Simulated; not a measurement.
Results of a calculation; reference values are marked as such.
Effect of the nuclear size on neutral livermorium, [Rn] 5f14 6d10 7s2 7p4. Code: a radial shooting solver on a logarithmic mesh with Libxc functionals. Model: Dirac Kohn-Sham, PBE, spin-unpolarised, spherical densities, finite nucleus; open shells fill j = l - 1/2 first; Fermi nuclear charge, rms radius 6.12 fm. The rms radius is varied about that value; shifts are against it.

| rms radius (fm) | total energy shift (eV) | density at nucleus (e/bohr^3) | 1s1/2 shift (meV) | 2s1/2 shift (meV) | 6s1/2 shift (meV) | 6p1/2 shift (meV) | 7s1/2 shift (meV) | 7p1/2 shift (meV) | 7p3/2 shift (meV) |
|---|---|---|---|---|---|---|---|---|---|
| 5.0818 | -1310 | 6.113e+07 | -456000 | -102000 | -565 | -94.8 | -85.0 | -6.81 | 4.59 |
| 5.7063 | -525 | 5.43e+07 | -182000 | -40900 | -226 | -38.0 | -33.9 | -2.73 | 1.84 |
| 6.1226 | 0 | 5.052e+07 | 0.000 | 0.000 | 0.000 | 0.000 | 0.000 | 0.000 | 0.000 |
| 6.6247 | 632 | 4.66e+07 | 220000 | 49200 | 271 | 46.0 | 40.7 | 3.31 | -2.22 |
| 6.9492 | 1040 | 4.437e+07 | 361000 | 80800 | 446 | 75.8 | 66.9 | 5.45 | -3.67 |

Slopes of the eigenvalues against <r^2> in GHz/fm^2, as finite differences over the two radii next to the reference (eigenvalue slopes, not the field-shift constants of lines): 1s1/2 8580000, 2s1/2 1920000, 6s1/2 10600, 6p1/2 1790, 7s1/2 1590, 7p1/2 129, 7p3/2 -86.8.

Run times: 5 timed runs behind this took 0.22 to 0.23 s of wall time each (median 0.22 s), on one thread (processor not recorded).
